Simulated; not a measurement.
1,2-elimination

Start structure (CH₆AlClN₂, singlet), relaxed at PBE0-D4/def2-TZVP:

```xyz
11
angstrom
Al -0.7402 0.8344 0.5220
N -0.1934 -0.8337 0.6400
C 0.7508 -1.5356 -0.2011
N -0.1753 1.9505 -0.7140
H 0.4887 1.7408 -1.4398
Cl -2.1353 1.5193 1.9331
H -0.5609 -1.4172 1.3756
H 0.3001 -2.3973 -0.7080
H 1.1285 -0.8706 -0.9821
H 1.6226 -1.8955 0.3585
H -0.4855 2.9051 -0.7842
```

The step: CH₆AlClN₂ ([CH3][NH][Al]([NH2])[Cl]) → AlNHCl ([NH][Al][Cl]) + CH₅N ([CH3][NH2]) (still joined by a long Al–N bond); bonds formed: N2–H5; bonds broken: N4–H5; bonds weakened to dative contacts: Al1–N2. Computed with an electronic-structure code (basis: def2-TZVPP and def2-QZVPP); correlated methods freeze the cores. Extrapolation: Hartree–Fock as exp(−7.88 √X), correlation as X^−2.97. Energies below are by CCSD(T) at an estimated basis limit (MP2 extrapolated from triple and quadruple zeta, plus CCSD(T) − MP2 in triple zeta).

Question: What are the electronic barrier and the energy of the step, from the start structure to the end structure? (Judge from chemistry; the value comes from the calculation.)

Answer: The calculation gives: Barrier 2.520 eV; step energy 2.125 eV (uphill); reverse barrier, their difference, 0.394 eV. Barrier and step energy count from the start structure, the reverse barrier from the end structure.

The saddle point: One imaginary mode of 1254i cm⁻¹.
```csv
pair,start (Å),saddle (Å),end (Å)
N2–H5,3.38,1.22,1.02
Al1–N2,1.76,1.92,1.98
N4–H5,1.01,1.45,2.35
```

Zero-point energy (harmonic, PBE0-D4): ZPE is 2.222 eV at the start and 2.141 eV at the saddle, so the barrier goes from 2.520 to 2.439 eV.

First-order rate constant out of the start structure at 298 K by transition-state theory, with harmonic vibrational free energies alone and no tunnelling: ΔA‡ = 2.469 eV, so k = (kB T/h) exp(−ΔA‡/kB T) ≈ 10^-29 s⁻¹ (an order of magnitude at best: rotation, the number of equivalent paths and anharmonicity are left out).

No T1 diagnostic of these runs exceeds 0.017.

Labels in which every atom is bracketed show which atoms are joined, not bond orders.

For scale, one of the runs: CCSD(T)/def2-TZVPP, 261 basis functions, launched by `dft run in.yaml --threads 8 --pin off --events-out ev --progress --plain --max-ram 19148MiB`. Time: 55 s of wall clock on 8 CPU threads of an Intel Xeon Platinum 8259CL; the host was shared. Peak host memory: 6.1 GiB.
